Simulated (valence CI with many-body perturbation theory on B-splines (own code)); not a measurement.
Valence orbitals of Cm XLVII

Computed by relativistic CI+MBPT: four valence electrons over a frozen Dirac-Fock core [Kr] 4d10, a basis of 8 s, 8 p, 9 d, 9 f, 6 g, 3 h, 2 i functions for each j, with the one-electron correlation potential Σ1 (screened to all orders), the two-electron term Σ2, the three-electron term Σ3, Breit, model QED; selected single and double excitations, second order for the rest, scaled by the run's own slope (own B-spline code, finite nucleus).

No measured spectrum was set against this ion. As an estimate, large intervals hold to a few tenths of a per cent, small ones and those within an open d or f shell to about a per cent. Core correlation moves these levels by up to 10000 cm⁻¹, and in measured spectra 5 to 20 % of such shifts remained as error; rates that hang on mixing are uncertain with them. Only levels of the ground parity were solved; by the run's estimate the other parity begins above the list, which can be wrong where configurations are misplaced.

These are the spectroscopic orbitals of the CI (the correlating ones are not listed), shaped by the core and the other valence electrons. h is the expectation value of the core's Dirac-Fock operator, without the valence repulsion; Σ1 is computed up to l = 3 at one energy for each symmetry, that of its lowest orbital but kept below the first core excitation, so for empty shells it is not the orbital's own correlation shift; Breit and QED include the response of the core.

```csv
Orbital,h (hartree),Σ1 (cm⁻¹),Breit (cm⁻¹),QED (cm⁻¹),⟨r⟩ (bohr)
5s1/2,-75.981,-21614,14017,10719,0.5130
6s1/2,-48.58,-7485,6881,5349,0.8036
7s1/2,-33.823,-3755,3930,3123,1.154
5p1/2,-72.933,-20840,21097,1338,0.5188
6p1/2,-46.981,-7642,10927,707,0.8122
7p1/2,-32.869,-3871,6226,416,1.170
5p3/2,-67.775,-15584,10377,1793,0.5612
6p3/2,-44.316,-6378,5564,972,0.8627
7p3/2,-31.304,-3365,3751,580,1.230
5d3/2,-63.135,-16238,8365,-502,0.5657
6d3/2,-41.82,-6841,4645,-266,0.8779
7d3/2,-29.807,-3663,2801,-157,1.256
5d5/2,-62.108,-15164,5474,-66.1,0.5764
6d5/2,-41.274,-6454,3005,-27.5,0.8904
7d5/2,-29.48,-3468,1848,-13.5,1.271
4f5/2,-94.988,-33132,6614,-1713,0.2830
5f5/2,-56.773,-16253,3036,-552,0.5661
4f7/2,-94.246,-31841,1693,-1168,0.2866
5f7/2,-56.475,-15731,1114,-353,0.5698
5g7/2,-51.854,,-37.6,-220,0.5393
5g9/2,-51.769,,-729,-146,0.5409
```

Among the shells of the start configuration 4f4, Σ1 is largest in size for 4f5/2, where it is 0.16 % of h.

Lowest root of each symmetry, sizes in configuration state functions:

```csv
J,Parity,Roots,Reference,Variational,Second order,Change by selected CI (cm⁻¹),Change by second order (cm⁻¹)
0,even,4,14,9646,7527,-11604,-2
1,even,6,30,23078,10091,-7460,-4
2,even,11,52,24734,26275,-8968,-27
3,even,10,54,23402,38454,-7808,-79
4,even,12,59,24152,42464,-7120,-60
5,even,10,48,23557,40739,-6081,-56
6,even,9,39,23771,33860,-6465,-72
7,even,6,25,23287,24119,-6496,-48
8,even,6,18,24075,12529,-6585,-15
9,even,2,7,17775,8258,-6369,-8
10,even,2,3,13339,4067,-6691,-4
```

Cost: the calculation behind this took 3.6 min on one thread of Intel Xeon at 2.3 GHz. The host was shared, so the time is rough.
